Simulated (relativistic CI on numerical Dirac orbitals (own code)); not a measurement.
# Calculated levels, Po VII

Computed by Dirac-Coulomb-Breit CI, KLI orbitals optimised for each configuration, QED by a radiative potential, unscaled Slater integrals (own radial code, finite nucleus).

Configurations in the expansion (outside the closed core [Kr] 4d10 4f14 5s2): 5p6 5d10, 5p6 5d9 6s, 5p6 5d9 5f, 5p6 5d9 6p, 5p6 5d9 5g, 5p6 5d9 6d, 5p6 5d9 7s, 5p6 5d9 7p, 5p6 5d9 6f, 5p6 5d9 7d, 5p5 5d10 5f. Double excitations out of closed p, d and f shells are left out; levels of such configurations are missing from the list, as are those of other unlisted configurations, and high levels can miss mixing partners.

```
No.  Configuration  Term  J   E (eV)    %  Lifetime (s)         jj configuration (%)
  1       5p6 5d10    1S  0   0.0000  100                               closed (100)
  2     5p6 5d9 6s    3D  3  24.1331  100                           5d5/2^5 6s (100)
  3     5p6 5d9 6s    3D  2  24.8091   58      6.09e-05              5d5/2^5 6s (97)
  4     5p6 5d9 6s    3D  1  27.6757  100      3.44e-03     5d3/2^3 5d5/2^6 6s (100)
  5     5p6 5d9 6s    1D  2  28.2805   58      2.60e-05      5d3/2^3 5d5/2^6 6s (97)
  6     5p6 5d9 6p   3P°  2  37.0603   65      3.88e-10           5d5/2^5 6p1/2 (97)
  7     5p6 5d9 6p   3F°  3  37.4592   50      3.86e-10           5d5/2^5 6p1/2 (99)
  8     5p6 5d9 6p   3F°  2  40.6652   84      3.64e-10   5d3/2^3 5d5/2^6 6p1/2 (95)
  9     5p6 5d9 6p   3P°  1  41.2381   54      1.93e-10   5d3/2^3 5d5/2^6 6p1/2 (77)
 10     5p6 5d9 6p   3F°  4  41.9323  100      1.48e-10          5d5/2^5 6p3/2 (100)
 11     5p6 5d9 6p   1D°  2  42.5575   61      1.56e-10           5d5/2^5 6p3/2 (93)
 12     5p6 5d9 6p   1P°  1  42.8037   82      2.90e-11           5d5/2^5 6p3/2 (76)
 13     5p6 5d9 6p   3D°  3  43.0148   74      1.35e-10           5d5/2^5 6p3/2 (99)
 14     5p6 5d9 6p   3P°  0  44.8156  100      1.62e-10  5d3/2^3 5d5/2^6 6p3/2 (100)
 15     5p6 5d9 6p   3F°  3  45.8264   49      1.52e-10   5d3/2^3 5d5/2^6 6p3/2 (99)
 16     5p6 5d9 6p   3D°  1  45.9585   57      8.30e-11   5d3/2^3 5d5/2^6 6p3/2 (94)
 17     5p6 5d9 6p   3D°  2  46.4308   57      1.37e-10   5d3/2^3 5d5/2^6 6p3/2 (99)
 18     5p6 5d9 5f   3P°  0  56.6666  100      1.71e-08          5d5/2^5 5f5/2 (100)
 19     5p6 5d9 5f   3P°  1  57.0552   91      1.13e-09           5d5/2^5 5f5/2 (76)
 20     5p6 5d9 5f   3P°  2  57.6965   69      2.21e-08           5d5/2^5 5f7/2 (69)
 21     5p6 5d9 5f   3H°  6  58.0084  100      4.93e-05          5d5/2^5 5f7/2 (100)
 22     5p6 5d9 5f   3H°  5  58.3572   62      1.73e-05           5d5/2^5 5f5/2 (98)
 23     5p6 5d9 6d    3S  1  58.6740   65      6.46e-11           5d5/2^5 6d3/2 (81)
 24     5p6 5d9 5f   3F°  2  58.9046   38      3.70e-08           5d5/2^5 5f5/2 (76)
 25     5p6 5d9 5f   3D°  3  58.9618   51      3.39e-08           5d5/2^5 5f5/2 (60)
 26     5p6 5d9 5f   3F°  4  59.1650   81      2.70e-08           5d5/2^5 5f7/2 (82)
 27     5p6 5d9 6d    3G  4  59.3097   53      6.35e-11           5d5/2^5 6d3/2 (98)
 28     5p6 5d9 5f   1G°  4  59.3731   40      2.51e-06           5d5/2^5 5f5/2 (78)
 29     5p6 5d9 6d    3D  2  59.5030   46      6.33e-11           5d5/2^5 6d3/2 (92)
 30     5p6 5d9 5f   3G°  5  59.5576   75      3.68e-05           5d5/2^5 5f7/2 (98)
 31     5p6 5d9 6d    3F  3  59.7972   44      6.37e-11           5d5/2^5 6d3/2 (95)
 32     5p6 5d9 6d    1P  1  59.8201   56      8.72e-11           5d5/2^5 6d5/2 (82)
 33     5p6 5d9 6d    3G  5  59.8482  100      8.88e-11          5d5/2^5 6d5/2 (100)
 34     5p6 5d9 5f   1F°  3  59.9499   40      1.32e-07           5d5/2^5 5f7/2 (57)
 35     5p6 5d9 5f   3D°  1  60.3491   90      7.13e-11   5d3/2^3 5d5/2^6 5f5/2 (40)
 36     5p6 5d9 6d    3D  3  60.3634   48      8.86e-11           5d5/2^5 6d5/2 (95)
 37     5p6 5d9 6d    1D  2  60.4072   51      8.89e-11           5d5/2^5 6d5/2 (92)
 38     5p6 5d9 6d    3F  4  60.5529   82      9.02e-11           5d5/2^5 6d5/2 (98)
 39     5p6 5d9 6d    3P  0  61.2679   92      7.41e-11           5d5/2^5 6d5/2 (68)
 40     5p6 5d9 5f   3D°  2  61.4561   41      4.17e-08   5d3/2^3 5d5/2^6 5f7/2 (83)
 41     5p6 5d9 5f   3H°  4  61.8461   69      1.80e-06   5d3/2^3 5d5/2^6 5f5/2 (90)
 42     5p6 5d9 5f   1H°  5  62.2101   43      1.91e-06   5d3/2^3 5d5/2^6 5f7/2 (97)
 43     5p6 5d9 5f   3F°  2  62.4565   62      2.93e-08   5d3/2^3 5d5/2^6 5f5/2 (90)
 44     5p6 5d9 6d    1P  1  62.7889   43      6.78e-11   5d3/2^3 5d5/2^6 6d3/2 (80)
 45     5p6 5d9 5f   3F°  3  62.8164   37      4.39e-08   5d3/2^3 5d5/2^6 5f7/2 (88)
 46     5p6 5d9 6d    3G  3  62.8604   82      6.24e-11   5d3/2^3 5d5/2^6 6d3/2 (97)
 47     5p6 5d9 5f   3G°  4  63.1167   46      1.69e-07   5d3/2^3 5d5/2^6 5f7/2 (95)
 48     5p6 5d9 6d    3D  1  63.3568   46      8.20e-11   5d3/2^3 5d5/2^6 6d5/2 (80)
 49     5p6 5d9 6d    3F  2  63.5042   53      6.54e-11   5d3/2^3 5d5/2^6 6d3/2 (95)
 50     5p6 5d9 5f   1F°  3  63.5261   50      3.21e-07   5d3/2^3 5d5/2^6 5f5/2 (89)
 51     5p6 5d9 6d    3G  4  63.6115   46      9.05e-11   5d3/2^3 5d5/2^6 6d5/2 (99)
 52     5p6 5d9 7s    3D  3  63.7485   98      6.52e-11              5d5/2^5 7s (98)
 53     5p6 5d9 6d    3D  2  63.8358   41      8.42e-11   5d3/2^3 5d5/2^6 6d5/2 (87)
 54     5p6 5d9 7s    1D  2  63.9232   50      6.89e-11              5d5/2^5 7s (88)
 55     5p6 5d9 6d    3F  3  64.1060   50      9.01e-11   5d3/2^3 5d5/2^6 6d5/2 (96)
 56     5p6 5d9 6d    1S  0  66.3299   87      5.28e-11   5d3/2^3 5d5/2^6 6d3/2 (66)
 57     5p6 5d9 7s    3D  1  67.3278  100      6.53e-11     5d3/2^3 5d5/2^6 7s (100)
 58     5p6 5d9 7s    3D  2  67.4341   56      6.59e-11     5d3/2^3 5d5/2^6 7s (100)
 59     5p6 5d9 7p   3P°  2  68.8316   63      2.75e-10           5d5/2^5 7p1/2 (97)
 60     5p6 5d9 7p   3F°  3  68.9365   47      2.75e-10           5d5/2^5 7p1/2 (99)
 61     5p6 5d9 5f   1P°  1  69.1219   65      3.00e-12   5d3/2^3 5d5/2^6 5f5/2 (39)
 62     5p6 5d9 7p   3F°  4  70.6937  100      2.44e-10          5d5/2^5 7p3/2 (100)
 63     5p6 5d9 7p   1D°  2  70.8798   47      2.50e-10           5d5/2^5 7p3/2 (97)
 64     5p6 5d9 7p   3P°  1  71.0339   44      1.18e-11           5d5/2^5 7p3/2 (85)
 65     5p6 5d9 7p   3D°  3  71.0852   75      2.35e-10           5d5/2^5 7p3/2 (99)
 66     5p6 5d9 7p   3F°  2  72.4533   76      2.77e-10   5d3/2^3 5d5/2^6 7p1/2 (99)
 67     5p6 5d9 7p   1P°  1  72.8021   45      1.81e-11   5d3/2^3 5d5/2^6 7p1/2 (90)
 68     5p6 5d9 7p   3P°  0  74.0171  100      2.50e-10  5d3/2^3 5d5/2^6 7p3/2 (100)
 69     5p6 5d9 7p   3F°  3  74.3702   51      2.45e-10  5d3/2^3 5d5/2^6 7p3/2 (100)
 70     5p6 5d9 7p   3D°  1  74.3991   53      1.27e-10   5d3/2^3 5d5/2^6 7p3/2 (98)
```

Energies count from the lowest computed level; ° marks odd parity; lifetimes are radiative, by E1, M1, E2, M2, E3 decay to levels of this space only; some are left blank where a channel outside the calculation adds to the decay or the decay crosses a small, uncertain gap. Filled j subshells are mostly left out of the jj labels.

The mean weight of the leading LS term, summed over parents, in these 70 levels is 66 %, and that of the leading jj configuration (from the same eigenvectors) 90 %, so jj coupling describes them better and the LS labels are nominal.

At this charge configurations can still be misplaced by up to about 7 % of their energy. Levels and lines within the n = 5 or 6 shells can be off by up to 10 % or somewhat more, and those that change n by about 2 %, since core polarisation is missing. Levels that differ in their count of f electrons can be misplaced by several ten thousand cm⁻¹, since the correlation energy of f electrons is missing or only estimated; rates across such gaps can be off by orders of magnitude.

LS names give the leading component of a level, which can be under half, so a name can repeat, a term be missing and a line seem to break the LS rules.

The run behind this took 1.3 s on one thread of Intel Xeon Platinum 8488C (Sapphire Rapids). The host was shared, so the time is rough.
